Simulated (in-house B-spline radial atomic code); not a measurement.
Settings and results of a run for the californium ion Cf⁺. Method: Dirac-Hartree-Fock, average of the jj configuration, Fermi nucleus of rms radius 5.84348 fm. Calculated with a B-spline radial code for spherical atoms.

In the input, a minus or plus after the letter marks the j = l - 1/2 or j = l + 1/2 subshell.

Command:
```bash
python run_scf.py task.json out
```
Settings (nuclear radius in fm, mass in u):
```
Z                98
configuration    1s2 2s2 2p6 3s2 3p6 3d10 4s2 4p6 4d10 4f14 5s2 5p6 5d10 5f-6 5f+4 6s2 6p6 7s1
hamiltonian      dirac
method           hf
spin_polarised   False
nucleus          fermi
rms_radius       5.84348
atomic_mass      251.07959
speed_of_light   137.035999084
```

Output (hartree, bohr):
```
 radial grid: 80 intervals, B-splines of order 8, outer radius 60 bohr

 iter        energy (Eh)    residual
    1      -33048.846646    2.28e+00
    2      -33054.465385    4.52e-01
    3      -33059.008761    8.79e-02
    4      -33059.262753    3.12e-02
    5      -33059.301985    1.75e-02
    6      -33059.305382    1.12e-03
    7      -33059.305467    4.78e-04
    8      -33059.305471    3.14e-04
    9      -33059.305475    7.82e-05
   10      -33059.305475    3.37e-06
   11      -33059.305475    5.76e-07

 total energy                    -33059.30547
 kinetic                           41931.4425
 electron-nucleus                 -86676.0155
 electron-electron                 11685.2675

 first-order corrections (not in the total)
   Gaunt                            53.0544
   retardation                      -5.5492
   frequency dependence             -1.3673
   self-energy                      44.8613
   Uehling                         -12.3889
   Wichmann-Kroll                    0.7057
   recoil                            0.0397

 orbital      occ     eigenvalue          <r>       <r^2>       <1/r>       r_max    small
 1s1/2      2.000     -4997.2155    0.0124004 0.000218053     137.732    0.007214  1.48e-01
 2s1/2      2.000      -964.0047    0.0511462  0.00317495     35.3553     0.04396  3.53e-02
 2p1/2      2.000      -930.7789    0.0410647  0.00215822     35.3193     0.03081  3.55e-02
 2p3/2      4.000      -737.0595    0.0521101   0.0033131     24.5176     0.04051  2.92e-02
 3s1/2      2.000      -251.6829     0.133494   0.0205708     12.7711      0.1245  1.22e-02
 3p1/2      2.000      -236.5190     0.125022   0.0183796     12.6748      0.1148  1.22e-02
 3p3/2      4.000      -190.7165     0.144722   0.0243914     9.81927      0.1339  1.04e-02
 3d3/2      4.000      -167.2129     0.124516   0.0182059     9.70148      0.1026  1.02e-02
 3d5/2      6.000      -158.3181     0.130219   0.0197848     9.16494      0.1075  9.78e-03
 4s1/2      2.000       -68.3499     0.288535   0.0941109     5.46669      0.2763  4.53e-03
 4p1/2      2.000       -61.3288     0.285955   0.0931946     5.35749      0.2719  4.43e-03
 4p3/2      4.000       -48.8642     0.322761    0.118385     4.40694      0.3074  3.77e-03
 4d3/2      4.000       -37.7802     0.317345     0.11602     4.22567      0.2945  3.54e-03
 4d5/2      6.000       -35.5224     0.328156    0.123809     4.03696      0.3047  3.37e-03
 4f5/2      6.000       -20.9241     0.312315     0.11341     3.78287      0.2558  3.01e-03
 4f7/2      8.000       -20.2805     0.317871    0.117344     3.70875      0.2604  2.94e-03
 5s1/2      2.000       -16.3247     0.594264     0.39469     2.43862      0.5667  1.50e-03
 5p1/2      2.000       -13.4205     0.614707    0.424348     2.32479      0.5798  1.40e-03
 5p3/2      4.000       -10.2340     0.691095    0.536024     1.97563      0.6499  1.16e-03
 5d3/2      4.000        -5.9464     0.764421     0.66447     1.74751      0.6928  9.43e-04
 5d5/2      6.000        -5.3251       0.7896    0.708457     1.67827       0.715  8.90e-04
 5f5/2      6.000        -0.6899       1.1431     1.60232     1.16558      0.8628  4.63e-04
 5f7/2      4.000        -0.5819      1.19969        1.79     1.11984      0.8825  4.32e-04
 6s1/2      2.000        -2.7065      1.32844     1.97804     1.00957       1.204  3.55e-04
 6p1/2      2.000        -1.7821      1.46552     2.42263    0.907889       1.301  2.95e-04
 6p3/2      4.000        -1.2228      1.74168     3.43115    0.739551       1.513  2.03e-04
 7s1/2      1.000        -0.4159      3.79872     16.1705    0.325857       3.309  3.74e-05

 Slater integrals (Eh)
   F0(5f5/2,5f5/2)               0.800558
   F2(5f5/2,5f5/2)               0.395293
   F4(5f5/2,5f5/2)               0.257230
   F0(5f5/2,5f7/2)               0.782774
   F2(5f5/2,5f7/2)               0.384541
   F4(5f5/2,5f7/2)               0.249658
   G2(5f5/2,5f7/2)               0.383859
   G4(5f5/2,5f7/2)               0.249327
   G6(5f5/2,5f7/2)               0.182598
   F0(5f5/2,7s1/2)               0.301368
   G3(5f5/2,7s1/2)               0.014018
   F0(5f7/2,5f7/2)               0.765917
   F2(5f7/2,5f7/2)               0.374872
   F4(5f7/2,5f7/2)               0.242944
   F6(5f7/2,5f7/2)               0.177745
   F0(5f7/2,7s1/2)               0.300333
   G3(5f7/2,7s1/2)               0.015745
   F0(7s1/2,7s1/2)               0.237381
```


For the Dirac Hamiltonian the kinetic term is c α·p + (β - 1)c².

Cost: the calculation behind this needed 1.8 s of wall time on one thread (processor not recorded).
